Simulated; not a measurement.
Reactions of AlBrH₂ (`[AlH2][Br]`).

Program: an electronic-structure code. Geometries: PBE0-D4/def2-TZVP. ΔE: electronic, gas phase. CBS: MP2 limit from def2 TZ/QZ plus the TZ coupled-cluster correction, frozen cores. This one scheme is used for every species, atoms too. Functionals use def2-TZVPP. No spin–orbit coupling; open shells (•) take unrestricted orbitals. Spin–orbit coupling would lower the free atoms: a little for Al; clearly for Br. For Br outer-core shells are correlated without core-valence functions, so the limit isn't a true one: a few kJ/mol of doubt a bond, and 10 to 20 or more in all where bonds break to atoms. Scalar relativity is left out up to krypton. Each species was taken in one conformer, which may not be the lowest.

```tsv
reaction	PBE0-D4 (kcal/mol)	ωB97X-V (kcal/mol)	B2PLYP (kcal/mol)	r2SCAN-D4 (kcal/mol)	CCSD(T)/CBS(def2) (kcal/mol)
`[AlH2][Br]` + `FCC1=C(F)N1` → `F[CH2][AlH][Br]` + `FC1=CN1`	2.6	2.0	2.2	2.7	0.8
`[AlH2][Br]` → Al• + Br• + 2 H•	229.0	235.2	230.1	235.5	237.2
`[AlH2][Br]` + `NC(O)BF` → `[NH2][AlH][Br]` + `OCBF`	-35.8	-36.3	-37.6	-37.3	-37.7
`[AlH2][Br]` + `C1N[SiH2]1` → `[AlH2][N]1C[SiH2]1` + HBr	13.1	12.6	11.9	12.7	12.5
`[AlH2][Br]` + `[CH3]`• → `[AlH][Br]`• + CH₄	-27.8	-24.7	-25.5	-25.3	-24.7
`[AlH2][Br]` + `CC(O)O` → `CC(O)[O][AlH2]` + HBr	9.3	7.8	7.4	7.9	8.2
```

Largest T1 diagnostic: 0.018, for Al•.

Wall times of runs on species here (2 to 12 atoms): PBE0-D4/def2-TZVPP single point (15 runs), 0.25 to 3.9 s each; PBE0-D4/def2-TZVP vibrational analysis (12 runs), 1.7 s to 3.6 min each. They ran on 2 to 4 threads of various AMD EPYC, Arm Neoverse and Intel Xeon processors (where recorded). Some hosts were shared, and the program was a development build.
